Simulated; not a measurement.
Task: These are the eigenvalues of the occupied orbitals of an atom or ion with whole-number occupations (hartree). Method: non-relativistic Kohn-Sham, PBE, spin-polarised, spherical densities, point nucleus; computed with a radial shooting solver on a logarithmic mesh with Libxc functionals.

1s up: -3704.859
1s down: -3704.858
2s up: -653.3439
2s down: -653.3019
2p up: -632.5218
2p down: -632.4892
3s up: -174.2881
3s down: -174.2694
3p up: -164.1168
3p down: -164.0986
3d up: -145.1337
3d down: -145.1055
4s up: -53.42433
4s down: -53.39636
4p up: -48.73037
4p down: -48.69957
4d up: -39.98739
4d down: -39.94931
4f up: -27.88818
4f down: -27.84789
5s up: -20.96973
5s down: -20.77542
5p up: -19.07422
5p down: -18.87810
5d up: -15.69323
5d down: -15.49771

Which element is it, and in what charge state? The configuration may be excited. Open shells, if any, are filled with parallel spins first.

Result: Z = 92, uranium, charge +18: U18+ in [Xe] 4f14 5d6. The list shows which subshells hold electrons but not how many an open one holds; the 1s level, -3704.9 hartree, gives Z - s = 86.1 by -(Z - s)^2/2, which with screening narrows Z to a few neighbours, and the depths of the outer levels then fix element, charge and occupations together.

The calculation behind this took 0.23 s of wall time on one thread (processor not recorded).
